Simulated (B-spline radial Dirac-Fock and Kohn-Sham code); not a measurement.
Cm³⁺: non-radiative channels of the 3p1/2 vacancy

System: Cm³⁺, configuration [Rn] 5f7, inside a Watson sphere of charge -3 and radius 2.2 Å (a model of the Madelung potential; inside it an electron's potential energy is raised by 19.6 eV).

Level of theory: independent-particle rates on relativistic LDA orbitals of the hole state (multipoles up to L = 3, Coulomb Auger matrix elements, transition energies from Dirac-Fock); a radial B-spline solver. Kinetic energies are configuration averages from the vacuum level; the two-hole energies are estimated from single-hole states.

```tsv
transition	kinetic energy (eV)	width (meV)	share (%)
M2-M4N2	142.8	847	5.5
M2-M3N5	167.4	303	2.0
M2-M5N2	357.1	949	6.2
M2-M4N3	443.1	506	3.3
M2-M3N6	547.7	476	3.1
M2-M3N7	563.2	377	2.5
M2-M4N4	732.6	275	1.8
M2-M4N5	785.5	481	3.1
M2-M4N6	1169.4	2690	17.6
M2-M4N7	1181.8	4250	27.8
M2-M4O1	1287.8	209	1.4
M2-M4O2	1363.7	173	1.1
M2-M4O7	1686.8	183	1.2
M2-N2N5	3511.8	249	1.6
M2-N2N7	3906.7	168	1.1
M2-N6N7	4928.1	177	1.2
```

Coster-Kronig rates are the weakest part of this model and often come out 1.5 to 2.5 times too large. The listed channels hold 81 % of the non-radiative rate. Summed by principal shells, of 15.3 eV in all: MMN 77.3 %, MMO 9.6 %, MNN 9.0 %, MNO 2.6 %, MMP 1.0 %, MNP 0.3 %.

Values without a named source are computed, but for edge energies of neutral atoms, which are taken from tables.
